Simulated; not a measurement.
Vertical singlet–triplet gap (eV) of eight silicon and germanium compounds: PBE beside CAM-B3LYP, computed with an electronic-structure code for isolated molecules in the bases named; differences from unrounded values. The eight are the first of their class met in an unordered collection, after screening for sound electronic states; none was chosen by its value. Functionals give these values as differences of separate SCF runs (ΔSCF), EOM-CCSD as a root; each molecule has one DFT geometry for both levels.

```
molecule                                             basis  CAM-B3LYP   PBE  difference
-----------------------------------------------  ---------  ---------  ----  ----------
C3H9FOSi, SMILES C[Si@@H](COC)F                  def2-SVPD       7.07  6.40       -0.67
CH8O2Si3, SMILES [Si@@H]1(O[SiH2][Si@@H]1O)C     def2-SVPD       4.22  3.69       -0.53
Cl2H2SeSi, SMILES [SeH][SiH](Cl)Cl               def2-SVPD       5.05  4.79       -0.26
Si(H)2(SeH)2 (H₄Se₂Si), SMILES [SeH][SiH2][SeH]  def2-SVPD       4.91  4.24       -0.67
CH5ClFNSi, SMILES N[Si@H](CF)Cl                  def2-SVPD       6.69  6.20       -0.49
C₂H₆ClFSi, SMILES CC[Si@@H](F)Cl                 def2-SVPD       7.83  6.91       -0.93
ClGeH6NSi, SMILES Cl[SiH2][NH][GeH3]             def2-SVPD       5.79  5.08       -0.71
Si(All)(F)(H)2 (C3H7FSi), SMILES C=CC[SiH2]F     def2-SVPD       4.19  4.19        0.00
```

PBE lies below CAM-B3LYP in 7 and above it in 0 of the eight; the mean signed difference is -0.53 and the largest -0.93 eV.
